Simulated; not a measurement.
System: C2HF3, charge 0, singlet. C2HF3 (SMILES FC=C(F)F).
B3LYP-D3(BJ)/def2-TZVP minimum from the program:
```xyz
6

F      1.7095     0.7692     0.1822
C      0.9284    -0.3166     0.0722
C     -0.3821    -0.1948    -0.0416
F     -1.0399     0.9450    -0.0594
F     -1.1931    -1.2324    -0.1525
H      1.4347    -1.2680     0.0833
```

Total energies in hartree. UHF or UKS for unpaired electrons; spin-orbit terms are left out. Cores are frozen in correlated methods. No relativity. For partners of very few electrons the exact lower level stands in for a higher one.

```csv
species,HF/cc-pVTZ,CCSD(T)/cc-pVTZ,HF/cc-pVQZ,CCSD(T)/cc-pVQZ,CCSD(T)/cc-pVDZ,CCSDT(Q)/cc-pVDZ
"1: C2HF3 (1,1,2-trifluoroethene, SMILES FC=C(F)F)",-374.72069,-375.82316,-374.75062,-375.94104,-375.44407,-375.44694
2: F (doublet),-99.40552,-99.62036,-99.41377,-99.65026,-99.52757,-99.52776
3: C (triplet),-37.69157,-37.78076,-37.69331,-37.78654,-37.76038,-37.76071
4: H (doublet),-0.49981,-0.49981,-0.49995,-0.49995,-0.49928,-0.49928
```

Question: Work out the atomisation energy (electronic, to ground-state atoms) in kcal/mol: take Hartree-Fock from cc-pVQZ, extrapolate the CCSD(T) correlation energy as X^-3 (X = 3, 4), and add CCSDT(Q) - CCSD(T) in cc-pVDZ. 1 hartree = 627.51 kcal/mol.

Answer: 
Species 1: correlation (64·(-1.19042) - 27·(-1.10247))/37 = -1.25460; step -0.00287; E1 = -374.75062 + (-1.25460) + (-0.00287) = -376.00809
Species 2: correlation (64·(-0.23649) - 27·(-0.21484))/37 = -0.25229; step -0.00019; E2 = -99.41377 + (-0.25229) + (-0.00019) = -99.66625
Species 3: correlation (64·(-0.09323) - 27·(-0.08919))/37 = -0.09618; step -0.00033; E3 = -37.69331 + (-0.09618) + (-0.00033) = -37.78982
Species 4: correlation (64·(0.00000) - 27·(0.00000))/37 = 0.00000; step +0.00000; E4 = -0.49995 + (0.00000) + (+0.00000) = -0.49995
-1·E1 +3·E2 +2·E3 +1·E4 = 0.92975 hartree = 583.4 kcal/mol.
